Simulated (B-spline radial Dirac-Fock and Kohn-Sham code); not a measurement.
# Ac: eigenvalues, ΔSCF and the reference

System: atomic actinium, configuration [Rn] 6d1 7s2.

The density-functional columns are spherical, spin-unpolarised Dirac-Kohn-Sham results without Breit or QED terms: −ε is minus the orbital energy of the initial state and ΔSCF the difference of two total energies, and "half-occupied" is minus the orbital energy with half an electron removed (Slater transition state). The reference in the last column comes from Dirac-Fock ΔSCF + Breit + QED. All numbers are from an atomic code on a B-spline grid, in eV; a selection of levels is shown. For the 1s level of heavy atoms much of the gap between ΔSCF and the reference is the Breit and QED part, -655.1 eV here; for other levels the error of the functional can be larger.

| level | PBE −ε | LDA −ε | LDA ΔSCF | LDA half-occupied | PBE0 −ε | Dirac-Fock |
| --- | --- | --- | --- | --- | --- | --- |
| K | 106756.9 | 106677.3 | 107406.4 | 107407.9 | 106946.9 | 106758.9 |
| L1 | 19688.9 | 19676.1 | 19815.1 | 19815.0 | 19769.5 | 19859.5 |
| L2 | 18980.1 | 18973.7 | 19155.5 | 19155.3 | 19046.7 | 19089.3 |
| L3 | 15730.6 | 15727.6 | 15871.5 | 15871.3 | 15796.1 | 15877.5 |
| M1 | 4908.8 | 4905.3 | 4947.4 | 4947.3 | 4949.7 | 5016.6 |
| M2 | 4583.4 | 4581.9 | 4627.5 | 4627.4 | 4619.2 | 4670.0 |
| M3 | 3841.5 | 3840.8 | 3880.4 | 3880.3 | 3874.9 | 3929.8 |
| M4 | 3314.1 | 3314.2 | 3362.1 | 3361.9 | 3341.8 | 3378.9 |
| M5 | 3161.0 | 3161.2 | 3206.9 | 3206.8 | 3188.5 | 3228.4 |
| N1 | 1219.3 | 1217.5 | 1236.5 | 1236.4 | 1241.0 | 1283.4 |
| N2 | 1073.6 | 1072.7 | 1091.7 | 1091.6 | 1092.9 | 1128.4 |
| N3 | 883.5 | 882.6 | 900.0 | 899.9 | 901.6 | 937.2 |
| N4 | 648.1 | 647.8 | 665.3 | 665.2 | 662.5 | 688.1 |
| N5 | 612.8 | 612.6 | 629.6 | 629.5 | 627.0 | 652.6 |
| N6 | 304.3 | 304.6 | 322.0 | 321.9 | 313.4 | 323.9 |
| N7 | 295.4 | 295.7 | 312.9 | 312.8 | 304.5 | 315.3 |
| O1 | 261.2 | 261.3 | 271.0 | 270.9 | 269.8 | 286.0 |
| O2 | 206.3 | 206.5 | 215.8 | 215.7 | 213.4 | 225.5 |
| O3 | 163.7 | 163.6 | 172.1 | 172.0 | 170.5 | 183.0 |
| O4 | 83.37 | 83.45 | 91.08 | 91.00 | 87.21 | 91.63 |
| O5 | 77.20 | 77.25 | 84.68 | 84.60 | 80.96 | 85.42 |
| P1 | 40.29 | 40.53 | 45.49 | 45.43 | 43.31 | 48.07 |
| P2 | 25.08 | 25.29 | 29.83 | 29.77 | 27.09 | 29.22 |
| P3 | 18.38 | 18.50 | 22.64 | 22.58 | 20.18 | 22.20 |
| P4,5 | 2.26 | 2.38 | 5.27 | 5.21 | 1.66 | 4.28 |
| Q1 | 3.94 | 4.08 | 6.44 | 6.42 | 4.54 | 4.93 |

**Question.** Order the estimates of the K (1s) level by their distance from the Dirac-Fock value, nearest first.
A. LDA −ε
B. LDA half-occupied
C. PBE −ε
D. LDA ΔSCF
E. PBE0 −ε

**Answer.** C (2.0 eV), A (81.7 eV), E (188.0 eV), D (647.5 eV), B (649.0 eV).

An eigenvalue near the reference for a deep level is a cancellation of errors: it lacks relaxation, carries self-interaction and omits Breit and QED terms.

Values without a named source are computed, but for edge energies of neutral atoms, which are taken from tables.
